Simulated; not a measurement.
(Me2Al-mu-NCS)2 (C₆H₁₂Al₂N₂S₂) was relaxed with PBE-D4 (def2-SVP) in these states: charge +1 doublet, neutral singlet. The geometries follow in no particular order.

A:

```xyz
24

Al   -0.837    0.286    1.190
C    -2.768    0.472    0.901
C     0.118    0.428    2.898
N    -0.170   -1.319    0.195
C    -0.322   -2.526    0.374
S    -0.517   -4.071    0.603
Al    0.836   -0.281   -1.193
C     2.761   -0.470   -0.866
C    -0.089   -0.435   -2.915
N     0.151    1.325   -0.210
C     0.288    2.531   -0.399
S     0.463    4.077   -0.642
H    -3.340   -0.278    1.488
H    -3.128    1.474    1.219
H    -3.046    0.342   -0.165
H    -0.032    1.427    3.361
H    -0.244   -0.325    3.629
H     1.211    0.277    2.778
H     3.344    0.281   -1.444
H     3.017   -0.338    0.206
H     3.128   -1.473   -1.176
H     0.076   -1.433   -3.376
H    -1.184   -0.291   -2.816
H     0.283    0.321   -3.640
```

B:

```xyz
24

Al    0.103   -1.051   -1.012
C     1.746   -1.174   -2.114
C    -1.423   -2.299   -1.222
N     0.552   -0.812    0.899
C     1.062   -1.571    1.739
S     1.705   -2.524    2.795
Al   -0.098    1.052    1.011
C    -1.753    1.151    2.099
C     1.412    2.315    1.242
N    -0.535    0.818   -0.904
C    -1.037    1.580   -1.746
S    -1.669    2.538   -2.805
H     2.203   -2.171   -1.954
H     1.464   -1.061   -3.181
H     2.453   -0.375   -1.818
H    -1.802   -2.221   -2.261
H    -1.062   -3.331   -1.034
H    -2.221   -2.034   -0.501
H    -2.219    2.145    1.941
H    -2.448    0.347    1.790
H    -1.479    1.034    3.167
H     1.781    2.236    2.285
H     2.221    2.062    0.528
H     1.043    3.344    1.056
```

Judge from the bond lengths which geometry belongs to which state (an estimate).

A is the neutral singlet (N4–Al7 2.004 Å, Al1–N10 2.004 Å, Al1–N4 2.003 Å); B is the charge +1 doublet (N4–Al7 1.978 Å, Al1–N10 1.978 Å, Al1–N4 1.978 Å).

Timing: of two timed runs behind this (PBE-D4/def2-SVP relaxation; inputs of 24 atoms), the shorter took 18 s of wall time and the longer 19 s, on one NVIDIA H100 GPU, with 2 threads of AMD EPYC 7R13. Launch command: `dft run in.yaml --threads 2 --pin off --events-out ev --progress --plain --max-ram 32768MiB --backend cuda --devices 0, --max-vram 18GiB`. The hosts and some GPUs were shared, so the times are rough. The program was a development build.
